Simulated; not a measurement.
The numbers below are computed, except where a source is named.
All-electron atom: neutral palladium in [Kr] 4d10 (the NIST ground configuration). Code: a radial shooting solver on a logarithmic mesh with Libxc functionals. Model: scalar-relativistic Kohn-Sham, revPBE, spin-polarised, spherical densities, finite nucleus; Fermi nuclear charge, rms radius 4.5318 fm.

Normalised radial functions P(r) = r R(r), r in bohr:

```
   r/bohr * 4s, o 5s (the largest magnitude, 1.2, reaches the edge; | marks zero, & curves that meet)
 0.002278                             o *
 0.003063                             |o *
 0.004118                             |o *
 0.005537                             |o  *
 0.007444                             |o   *
  0.01001                             |o   *
  0.01346                             |o    *
  0.01809                             |o    *
  0.02432                             |o   *
   0.0327                             |o*
  0.04396                            *o
  0.05911                       *    o|
  0.07947                    *      o |
   0.1068                    *      o |
   0.1436                          * o|
   0.1931                             | o   *
   0.2597                             |  o          *
   0.3491                             |  o        *
   0.4694                           *o|
    0.626          *             o    |
   0.8417  *                     o    |
    1.132       *                     o
    1.521                  *          |     o
    2.045                         *   |          o
     2.75                            *|            o
    3.697                             *          o
    4.971                             *       o
    6.683                             *   o
    8.985                             *o
    12.08                             &
```

4s: eigenvalue -85.230 eV, 3 radial nodes at r = 0.0401, 0.161, 0.451 bohr, <r> = 0.947 bohr, 90 % of the charge inside 1.38 bohr. 5s (empty): eigenvalue -3.203 eV, 4 radial nodes at r = 0.0400, 0.160, 0.439, 1.15 bohr, <r> = 3.51 bohr, 90 % of the charge inside 5.49 bohr.

The calculation behind this took 0.23 s (wall time) on one thread (processor not recorded).
